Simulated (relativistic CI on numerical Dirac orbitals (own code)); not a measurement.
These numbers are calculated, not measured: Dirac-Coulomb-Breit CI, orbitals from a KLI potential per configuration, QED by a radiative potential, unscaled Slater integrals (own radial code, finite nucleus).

CI space (outside the closed core [Ar]): 3d¹⁰4s, 3d¹⁰4p, 3d¹⁰4d, 3d¹⁰4f, 3d¹⁰5s, 3d¹⁰5p, 3d¹⁰5d, 3d¹⁰5f, 3d¹⁰5g, 3d⁹4s², 3d¹⁰6s, 3d¹⁰6p, 3d¹⁰6d, 3d⁹4s4p, 3d¹⁰6f, 3d¹⁰7s, 3d⁹4s4d, 3d⁹4s4f, 3d¹⁰8s, 3d⁹4s5s, 3d⁹4s5p, 3d⁹4s5d, 3d⁹4s5f. Double excitations out of closed p, d and f shells are left out; levels of such configurations are missing from the list, as are those of other unlisted configurations, and high levels can miss mixing partners.

At this charge energies of transitions that change n are usually good to better than 1 %, and those within a shell (Δn = 0) to a few per cent.

Outline of the computed level scheme of Es LXXI. Lowest level of each configuration: 3d¹⁰4s ²S1/2 at 0.00 eV; 3d¹⁰4p ²P°1/2 at 168.05 eV; 3d¹⁰4d ²D3/2 at 888.13 eV; 3d¹⁰4f ²F°5/2 at 1229.38 eV; 3d¹⁰5s ²S1/2 at 2261.99 eV; 3d¹⁰5p ²P°1/2 at 2344.55 eV; 3d¹⁰5d ²D3/2 at 2689.80 eV; 3d¹⁰5f ²F°5/2 at 2847.28 eV; 3d¹⁰5g ²G7/2 at 2924.64 eV.

Some strong electric-dipole decays among the lowest 16 levels: 3d¹⁰5g ²G9/2 → 3d¹⁰4f ²F°7/2 (1.2e+14 s⁻¹); 3d¹⁰5g ²G7/2 → 3d¹⁰4f ²F°5/2 (1.2e+14 s⁻¹); 3d¹⁰5f ²F°7/2 → 3d¹⁰4d ²D5/2 (6.7e+13 s⁻¹); 3d¹⁰5f ²F°5/2 → 3d¹⁰4d ²D3/2 (6.2e+13 s⁻¹); 3d¹⁰5s ²S1/2 → 3d¹⁰4p ²P°3/2 (4.3e+13 s⁻¹); 3d¹⁰5d ²D5/2 → 3d¹⁰4p ²P°3/2 (3.3e+13 s⁻¹); 3d¹⁰5p ²P°1/2 → 3d¹⁰4s ²S1/2 (2.9e+13 s⁻¹); 3d¹⁰5p ²P°1/2 → 3d¹⁰4d ²D3/2 (2.3e+13 s⁻¹).

LS names give the leading component of a level, which can be under half, so a name can repeat, a term be missing and a line seem to break the LS rules.

Time and hardware: the calculation behind this took 1.9 s (wall time) on one thread of Intel Xeon Platinum 8223CL (Skylake/Cascade Lake). The host was shared with other jobs.
